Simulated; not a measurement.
Consider the substitution at a C–N bond: `NC/N=C/S` + `[OH][GeH3]` → `NC[O][GeH3]` + `N=CS`.

Calculated with an electronic-structure code (gas phase, PBE0-D4/def2-TZVP geometries, no zero-point term in ΔE). CCSD(T)/CBS adds triple-zeta CCSD(T) − MP2 to the extrapolated MP2 energy (def2 sets, frozen cores). This one scheme is used for every species. DFT in def2-TZVPP. B3LYP here is the variant with VWN-RPA as its local correlation; programs differ in this. For Ge outer-core shells are correlated without core-valence functions, which leaves a few kJ/mol of doubt a bond. Scalar relativity is left out up to krypton. Each species was taken in one conformer, which may not be the lowest.

```json
{"level": "PBE-D4", "ΔE (kJ/mol)": "12.6", "difference from CCSD(T)/CBS": "-2.4"}
{"level": "r2SCAN-D4", "ΔE (kJ/mol)": "10.9", "difference from CCSD(T)/CBS": "-4.1"}
{"level": "PBE0-D4", "ΔE (kJ/mol)": "14.0", "difference from CCSD(T)/CBS": "-1.0"}
{"level": "B3LYP-D4", "ΔE (kJ/mol)": "10.9", "difference from CCSD(T)/CBS": "-4.1"}
{"level": "ωB97X-V", "ΔE (kJ/mol)": "10.3", "difference from CCSD(T)/CBS": "-4.7"}
{"level": "ωB97M-V", "ΔE (kJ/mol)": "11.3", "difference from CCSD(T)/CBS": "-3.7"}
{"level": "B2PLYP", "ΔE (kJ/mol)": "12.5", "difference from CCSD(T)/CBS": "-2.5"}
{"level": "PBE", "ΔE (kJ/mol)": "12.4", "difference from CCSD(T)/CBS": "-2.6"}
{"level": "r2SCAN", "ΔE (kJ/mol)": "10.6", "difference from CCSD(T)/CBS": "-4.4"}
{"level": "PBE0", "ΔE (kJ/mol)": "13.8", "difference from CCSD(T)/CBS": "-1.2"}
{"level": "B3LYP", "ΔE (kJ/mol)": "10.8", "difference from CCSD(T)/CBS": "-4.2"}
{"level": "HF/def2-TZVPP", "ΔE (kJ/mol)": "9.1", "difference from CCSD(T)/CBS": "-5.9"}
{"level": "MP2/def2-TZVPP", "ΔE (kJ/mol)": "17.6", "difference from CCSD(T)/CBS": "2.6"}
{"level": "SCS-MP2/def2-TZVPP", "ΔE (kJ/mol)": "15.0", "difference from CCSD(T)/CBS": "0.0"}
{"level": "CCSD/def2-TZVPP", "ΔE (kJ/mol)": "12.2", "difference from CCSD(T)/CBS": "-2.8"}
{"level": "CCSD(T)/def2-TZVPP", "ΔE (kJ/mol)": "12.7", "difference from CCSD(T)/CBS": "-2.3"}
{"level": "HF/def2-QZVPP", "ΔE (kJ/mol)": "10.0", "difference from CCSD(T)/CBS": "-5.0"}
{"level": "MP2/def2-QZVPP", "ΔE (kJ/mol)": "19.2", "difference from CCSD(T)/CBS": "4.2"}
{"level": "SCS-MP2/def2-QZVPP", "ΔE (kJ/mol)": "16.8", "difference from CCSD(T)/CBS": "1.8"}
{"level": "HF/CBS(def2)", "ΔE (kJ/mol)": "10.1", "difference from CCSD(T)/CBS": "-4.9"}
{"level": "MP2/CBS(def2)", "ΔE (kJ/mol)": "19.9", "difference from CCSD(T)/CBS": "4.9"}
{"level": "CCSD/CBS(def2)", "ΔE (kJ/mol)": "14.6", "difference from CCSD(T)/CBS": "-0.4"}
{"level": "CCSD(T)/CBS", "ΔE (kJ/mol)": "15.0", "difference from CCSD(T)/CBS": "0"}
```

Largest T1 diagnostic among the species: 0.014.

In def2-TZVPP, CCSD(T) changes the Hartree–Fock value by +3.5 kJ/mol (the triples alone add +0.4 kJ/mol) and MP2 changes it by +8.4 kJ/mol.

CCSD(T)/CBS has its own doubt, a few kJ/mol and more with outer-core shells, so smaller differences from it don't rank the levels.

Wall-clock times of runs on species here (6 to 11 atoms): PBE-D4/def2-TZVPP single point (4 runs), 0.4 to 1.9 s each on 2 to 4 threads; B3LYP-D4/def2-TZVPP single point (4 runs), 0.55 to 3.4 s each on 2 to 4 threads; B97M-V/def2-TZVPP single point (2 runs), 1.1 to 5.5 s each on 4 threads; PBE0-D4/def2-TZVP relaxation (4 runs), 2.2 to 20 s each on 2 to 4 threads; CCSD(T)/def2-QZVPP single point (2 runs), 8 to 29 s each on 2 to 4 threads, plus one NVIDIA H100 GPU for one of the runs; PBE0-D4/def2-TZVP vibrational analysis (2 runs), 11 s to 2.1 min each on 4 threads. They ran on various AMD EPYC, Arm Neoverse and Intel Xeon processors (where recorded). Some hosts and some GPUs were shared, and the program was a development build.
